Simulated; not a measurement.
The multiplicity was assumed; other spin states weren't computed. def2 core potentials replace the inner electrons of Y.

Z-matrix (Å, degrees):
```
Y
O 1 2.0625
O 1 2.0625 2 102.98
O 1 2.0625 2 102.98 3 106.84
Y 4 2.0625 1 121.27 2 -53.42
O 5 2.0625 4 102.98 1 53.42
O 5 2.0625 4 102.98 1 -53.42
Y 7 2.0625 5 121.27 4 53.42
Y 6 2.0625 5 121.26 4 -53.42
O 9 2.0625 6 102.98 5 -53.42
```
Charge 0, spin multiplicity 1.

Calculation: frozen-core CCSD(T)/def2-SVP // B3LYP-D3(BJ)/def2-SVP run with an electronic-structure code.

```json
{
 "HF energy": "-601.01171 Ha",
 "MP2 correlation energy": "-1.90125 Ha"
}
```

Task: Estimate the CCSD correlation energy, the (T) correction, the total energy and the T1 diagnostic.

Result: 
The CCSD correlation energy is -1.87381 Ha and the (T) correction is -0.07279 Ha. The CCSD(T) total energy is -602.95831 Ha. The T1 diagnostic comes out as 0.024.
